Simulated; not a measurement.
Results of a calculation; reference values are marked as such.
Ag, configuration [Kr] 4d10 4f1 (not the ground configuration). Level of theory: Dirac Kohn-Sham, PBE, spin-unpolarised, spherical densities, point nucleus; open shells fill j = l - 1/2 first (a radial shooting solver on a logarithmic mesh with Libxc functionals).

X-ray form factor f0, the Fourier transform of the density (f0(0) = 47):

| sin(theta)/lambda (1/angstrom) | f0 (electrons) |
|---|---|
| 0.05 | 45.313 |
| 0.1 | 43.605 |
| 0.15 | 41.077 |
| 0.2 | 38.183 |
| 0.25 | 35.243 |
| 0.3 | 32.461 |
| 0.4 | 27.737 |
| 0.5 | 24.201 |
| 0.6 | 21.616 |
| 0.8 | 18.056 |
| 1 | 15.299 |
| 1.25 | 12.223 |
| 1.5 | 9.692 |
| 2 | 6.663 |

Timing: the run behind this needed 0.1 s of wall time on one thread (processor not recorded).
